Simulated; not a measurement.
Values are calculated unless marked as measured or tabulated.
All-electron atom: Xe+ in [Kr] 4d10 5s1.5 5p5 6s0.5 (fractional occupations, a model configuration).

Code: a radial shooting solver on a logarithmic mesh with Libxc functionals. Model: Dirac Kohn-Sham, exchange-only B88, spin-unpolarised, spherical densities, finite nucleus; open shells fill j = l - 1/2 first; Fermi nuclear charge, rms radius 4.7859 fm.

Energy parts (hartree):
part                    energy
total              -7447.09449
kinetic             7914.04350
electron-nucleus  -18087.82421
Hartree             2911.38656
exchange            -184.70035

Orbitals (lengths in bohr, moments of r in powers of bohr; r(max) is where P^2 peaks):
\begin{tabular}{lrrrrr}
orbital & occ. & eigenvalue (hartree) & <r^4> & r(max) & small-component weight \\ \hline
1s1/2 & 2 & -1262.755 & 2.434e-06 & 0.01715 & 3.96e-02 \\
2s1/2 & 2 & -196.8281 & 0.0004111 & 0.09710 & 8.50e-03 \\
2p1/2 & 2 & -184.9703 & 0.0002616 & 0.07437 & 8.53e-03 \\
2p3/2 & 4 & -173.0348 & 0.0003163 & 0.07926 & 8.09e-03 \\
3s1/2 & 2 & -40.59907 & 0.01750 & 0.2792 & 2.53e-03 \\
3p1/2 & 2 & -35.66784 & 0.01660 & 0.2656 & 2.48e-03 \\
3p3/2 & 4 & -33.40138 & 0.01920 & 0.2764 & 2.35e-03 \\
3d3/2 & 4 & -24.71674 & 0.01543 & 0.2241 & 2.24e-03 \\
3d5/2 & 6 & -24.23765 & 0.01615 & 0.2272 & 2.20e-03 \\
4s1/2 & 2 & -7.67881 & 0.4942 & 0.6613 & 7.39e-04 \\
4p1/2 & 2 & -5.93285 & 0.6083 & 0.6769 & 6.76e-04 \\
4p3/2 & 4 & -5.47974 & 0.7048 & 0.7011 & 6.37e-04 \\
4d3/2 & 4 & -2.65484 & 1.314 & 0.7433 & 4.95e-04 \\
4d5/2 & 6 & -2.58160 & 1.382 & 0.7517 & 4.85e-04 \\
5s1/2 & 1.5 & -1.11530 & 20.33 & 1.604 & 1.41e-04 \\
5p1/2 & 2 & -0.69960 & 39.17 & 1.802 & 1.05e-04 \\
5p3/2 & 3 & -0.64623 & 46.62 & 1.877 & 9.66e-05 \\
6s1/2 & 0.5 & -0.21837 & 1089 & 4.334 & 2.09e-05 \\
5d3/2 & 0 & -0.17665 & 580.1 & 2.926 & 3.11e-05 \\
5d5/2 & 0 & -0.17368 & 615.0 & 2.975 & 3.02e-05 \\
6p1/2 & 0 & -0.14701 & 2701 & 5.420 & 1.35e-05 \\
6p3/2 & 0 & -0.14140 & 3067 & 5.624 & 1.28e-05 \\
\end{tabular}

The highest occupied level is 6s1/2 at -5.942 eV. The electron density at the nucleus is 2.717e+05 e/bohr^3.

Run time: the calculation behind this needed 0.18 s of wall time on one thread of Arm Neoverse N1. The host was shared, so the time is rough.
